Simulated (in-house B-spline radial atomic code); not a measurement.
# Response and correlation of the mendelevium ion Md⁵⁵⁺

Closed shell [Kr] 4d10. Computed with a B-spline radial code for spherical atoms: Dirac-Hartree-Fock, relativistic RPA (time-dependent Dirac-Hartree-Fock) for the response and second-order many-body perturbation theory for correlation, no-pair Dirac-Coulomb Hamiltonian, finite nucleus.

Command:
```bash
python run_mb.py task.json out
```
Settings (nuclear radius in fm, box in bohr, cutoff in hartree):
```
basis_form          2
Z                   101
core_configuration  [Kr] 4d10
rms_radius          5.89206
mass_number         258
speed_of_light      137.036
box_radius          1.797
lmax                7
intervals           55
virtual_cutoff      255025.0
```

Time taken, with all properties: 9 s on 1 thread of AMD EPYC 7R43 64-Core Processor (shared host).

```csv
"multipole (bohr³, bohr⁵, bohr⁷)",uncoupled,coupled RPA
dipole,0.016753,0.014529
quadrupole,0.00089189,?
octupole,0.00012681,0.00013414
```

What is the coupled quadrupole polarisability?

0.00090808 atomic units, +2 % against the uncoupled value.

Which subshells carry the dipole polarisability?

4d5/2 59.6 %, 4d3/2 33.9 %, 4p3/2 4.0 %.

What does the dipole shielding factor come to?

The dipole shielding factor is 0.456, against the exact N/Z = 46/101 = 0.455 of the non-relativistic theorem.

Dipole polarisability at imaginary frequency:

```
u (Eh)  α(iu) (bohr³)
     0        0.01453
    21       0.007299
  62.9       0.002571
   126        0.00112
   210      0.0005483
   419      0.0001809
   838      5.251e-05
  2100      9.224e-06
```

What dispersion coefficients follow for two such ions (the dispersion part alone)?

C6 = (3/π)∫α(iu)²du = 0.003657 hartree·bohr⁶ and C8 = 0.00164 hartree·bohr⁸.

Lowest J = 1 odd-parity excitations:

```tsv
energy (eV)	oscillator strength	leading channel	weight
329.14	0.00158	4d5/2 → f5/2	0.953
382.49	0.446	4d5/2 → f7/2	0.728
467.26	2.62	4d3/2 → f5/2	0.825
1161.4	0.528	4d3/2 → p1/2	0.999
1263.6	0.618	4d5/2 → p3/2	0.988
1352.8	0.0124	4d3/2 → p3/2	0.975
1379.2	0.685	4p3/2 → s1/2	0.968
1593.5	0.00384	4d5/2 → f5/2	0.953
```

Second-order correlation energy by the highest angular momentum of the excited pair (hartree): s -0.04419, p -0.2904, d -0.6348, f -1.433, g -0.4334, h -0.1916, i -0.08704, k -0.04446.

What is the second-order correlation energy at the partial-wave limit?

The listed waves sum to -3.1591 hartree; extrapolating the increments as (l + 1/2)⁻⁴ gives -3.25 hartree, -1.92 eV per electron.
